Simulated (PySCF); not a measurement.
C3H12AsGa, triplet, geometry from GFN2-xTB (such geometries of metal compounds can be far from the true shape) (a higher spin typed on purpose: for a closed-shell molecule this is an excited state).

Here is a job for PySCF.
```python
from pyscf import gto, scf

mol = gto.Mole()
mol.atom = '''
    Ga   -1.597140    0.787028    1.276204
    C    -0.254839    2.153222    0.011611
    H     0.547250    1.535175   -0.378728
    H     0.094253    2.826362    0.789144
    H    -0.799018    2.674790   -0.764989
    C    -0.223931   -0.512953    2.273815
    H     0.355938    0.022092    3.027323
    H     0.457871   -0.890523    1.505564
    H    -0.717302   -1.357883    2.755962
    C    -1.873823   -0.115106   -0.811475
    H    -2.417192    0.550083   -1.471139
    H    -2.461063   -0.988720   -0.542597
    H    -0.900605   -0.391229   -1.205744
    As    1.928435   -1.002453   -1.387136
    H     1.511815   -0.542229   -2.749488
    H     1.175212   -2.274335   -1.607641
    H     3.141387   -1.631489   -1.988213
'''
mol.basis = '3-21g'
mol.charge = 0
mol.spin = 2
mol.verbose = 4
mol.build()

mf = scf.UHF(mol)
mf.kernel()
```

### Question
Estimate the Mulliken (on the basis functions themselves) charges in atom order that HF/3-21G (PySCF) returns for this input.

### Answer
Ga1 0.70, C2 -0.79, H3 0.24, H4 0.22, H5 0.22, C6 -0.98, H7 0.18, H8 0.19, H9 0.18, C10 -0.80, H11 0.22, H12 0.21, H13 0.21, As14 0.26, H15 -0.09, H16 -0.08, H17 -0.10

### Question
What total energy does HF/3-21G give?

### Answer
-8514.109662 Ry

### Question
What number of basis functions does HF/3-21G give?

### Answer
95

### Question
What nuclear repulsion energy does HF/3-21G give?

### Answer
534.7687 Eh

### Question
What <S^2> does HF/3-21G give?

### Answer
2.054

### Question
What dipole moment does HF/3-21G give?

### Answer
1.89 D

These values belong to the state on which the SCF converged, which isn't shown to be the lowest.
